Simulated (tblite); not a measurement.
Compound: C4H14Ge3.
Atom-mapped SMILES: `[GeH3:1][GeH2:2][GeH2:3][CH:4]1[CH2:5][CH2:6][CH2:7]1` (hydrogens: H8, H9, H10 on Ge1; H11, H12 on Ge2; H13, H14 on Ge3; H15 on C4; H16, H17 on C5; H18, H19 on C6; H20, H21 on C7)

Geometry (GFN2-xTB, Å), atoms numbered from 1 in this order:
```
atom  x, y, z in Å
Ge1    2.6799    0.1602    1.2412
Ge2    1.6334    1.2462   -0.6010
Ge3    0.1426   -0.0761   -1.9299
C4    -1.4018   -0.7318   -0.8719
C5    -2.1518    0.3903   -0.1367
C6    -1.4578   -0.0264    1.1645
C7    -0.9949   -1.3211    0.4885
H8     1.7902   -0.0428    2.4340
H9     3.1814   -1.2150    0.9067
H10    3.8783    0.8926    1.7672
H11    0.9368    2.4982   -0.1090
H12    2.7175    1.8336   -1.4770
H13   -0.3595    0.6806   -3.1414
H14    0.8666   -1.2682   -2.5195
H15   -2.0338   -1.3812   -1.4795
H16   -1.9523    1.4089   -0.4765
H17   -3.2295    0.2355   -0.1103
H18   -0.6270    0.6337    1.4236
H19   -2.0989   -0.1414    2.0366
H20    0.0629   -1.5722    0.6157
H21   -1.5912   -2.1868    0.7741
```

All values are computed: GFN2-xTB (tblite) harmonic vibrations without scaling, gas phase. Against measured fundamentals such values can be off by several per cent, at times by over 20. Modes of hydrogen on germanium can be 10 to 20 % off. One conformer, not necessarily the lowest.

Harmonic wavenumbers (cm⁻¹): 36.6, 48.8, 59.1, 75.1, 80.3, 119.4, 185.6, 221.2, 252.2, 279.7, 285.3, 348.6, 402.9, 408.1, 519.3, 556.1, 599.8, 613.5, 672.3, 718.9, 796.2, 818.7, 832.3, 842.5, 867.7, 871.7, 875.4, 991.7, 992.8, 1026.1, 1038.3, 1058.7, 1094.1, 1170.6, 1178.4, 1213.5, 1218.7, 1245.0, 1261.1, 1264.6, 1468.8, 1475.3, 1490.2, 1838.8, 1861.5, 1913.9, 1919.0, 1931.9, 2007.6, 2016.8, 2911.0, 2937.7, 2942.5, 2957.3, 2994.9, 2996.4, 3009.0.

A = 1144, B = 537.4, C = 429.0 MHz; mass 283.873 u (most abundant isotopes); point group C1, symmetry number 1.

Question: Zero-point energy?

Answer: Half the sum of the wavenumbers: 32907 cm⁻¹ = 393.65 kJ/mol.

Question: Give the ideal-gas entropy at 298.15 K and 1 bar in the rigid-rotor, harmonic-oscillator model (classical rotation).

Answer: Translation 179.30, rotation 131.70, vibration 177.89: S = 488.9 J/(mol K).

Question: And Cp and H(298.15 K) − H(0)?

Answer: Cp = 196.51 J/(mol K), of which vibrations give 163.25 (their classical limit is 57 R = 473.9); H(298.15 K) − H(0) = 36.06 kJ/mol without the zero-point energy, 26.14 from vibrations.

Question: How do the functions run with temperature in this model?

Answer: 
```json
{"T (K)": "150", "S (J/(mol K))": "382.0", "Cp (J/(mol K))": "123.5", "H − H(0) (kJ/mol)": "12.39", "G − H(0) (kJ/mol)": "-44.91", "ln q(vib)": "5.35"}
{"T (K)": "250", "S (J/(mol K))": "456.4", "Cp (J/(mol K))": "172.6", "H − H(0) (kJ/mol)": "27.17", "G − H(0) (kJ/mol)": "-86.94", "ln q(vib)": "9.13"}
{"T (K)": "400", "S (J/(mol K))": "553.4", "Cp (J/(mol K))": "243.6", "H − H(0) (kJ/mol)": "58.52", "G − H(0) (kJ/mol)": "-162.83", "ln q(vib)": "14.38"}
{"T (K)": "600", "S (J/(mol K))": "666.6", "Cp (J/(mol K))": "315.1", "H − H(0) (kJ/mol)": "114.84", "G − H(0) (kJ/mol)": "-285.10", "ln q(vib)": "20.95"}
{"T (K)": "900", "S (J/(mol K))": "808.4", "Cp (J/(mol K))": "382.6", "H − H(0) (kJ/mol)": "220.43", "G − H(0) (kJ/mol)": "-507.09", "ln q(vib)": "29.94"}
```

q(vib) and H(0) count from the zero-point level.

Question: What must be added to the electronic energy to get the Gibbs energy at 298.15 K and 1 bar?

Answer: ZPE + [H(298.15 K) − H(0)] − T·S = 393.65 + 36.06 − 145.76 = 283.95 kJ/mol.

Question: Which modes carry the vibrational entropy at 298.15 K?

Answer: 36.6 cm⁻¹: 22.74; 48.8 cm⁻¹: 20.36; 59.1 cm⁻¹: 18.77; 75.1 cm⁻¹: 16.80; 80.3 cm⁻¹: 16.25; 119.4 cm⁻¹: 13.01 J/(mol K); the other 51 give 69.96 together.

Hindered rotation and anharmonicity are outside this model. Other conformers, if any are populated, would add a mixing term that is left out. The structure is chiral; the term R ln 2 for an equal mix with its mirror image is left out.

Cost: the GFN2-xTB harmonic vibrations run behind this (21 atoms in its input) took 0.94 s (wall time) on one thread of Arm Neoverse V2. The host was shared, so the time is rough.
